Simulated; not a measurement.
All-electron atom: Te43+ in [He] 2s2 2p4 3p1 (not the ground configuration). All-electron calculation, scalar-relativistic Kohn-Sham, LDA (Slater exchange, Perdew-Wang correlation), spin-polarised, spherical densities, finite nucleus; open shells are filled with parallel spins first (spin-orbit coupling, left out, can overturn this in heavy ions); Fermi nuclear charge, rms radius 4.7423 fm. Program: a radial shooting solver on a logarithmic mesh with Libxc functionals.

Unscreened Slater integrals over Kohn-Sham orbitals (eV). They are taken over the spin-up orbitals. Empty in this configuration: 3s.

F0(3p,3p): 92.674
F2(3p,3p): 46.420
F0(3p,2p): 122.08
F2(3p,2p): 32.226
G0(3p,2p): 12.757
G2(3p,2p): 14.245
F0(3p,2s): 118.11
G1(3p,2s): 10.236
F0(3p,1s): 141.64
G1(3p,1s): 16.071
F0(3p,3s): 90.509
G1(3p,3s): 57.856
F0(2p,2p): 245.84
F2(2p,2p): 117.25
F0(2p,2s): 224.79
G1(2p,2s): 126.80
F0(2p,1s): 333.09
G1(2p,1s): 64.587
F0(2p,3s): 116.07
G1(2p,3s): 12.360
F0(2s,2s): 211.64
F0(2s,1s): 297.80
G0(2s,1s): 30.089
F0(2s,3s): 113.38
G0(2s,3s): 9.8674
F0(1s,1s): 923.99
F0(1s,3s): 133.57
G0(1s,3s): 7.2114
F0(3s,3s): 88.778

Derived for the open shells (J is the average intra-shell exchange parameter used in DFT+U). 2p: J = F2/5 = 23.45 eV. 3p: J = F2/5 = 9.284 eV.

Run time: the run behind this needed 0.09 s of wall time on one thread (processor not recorded).
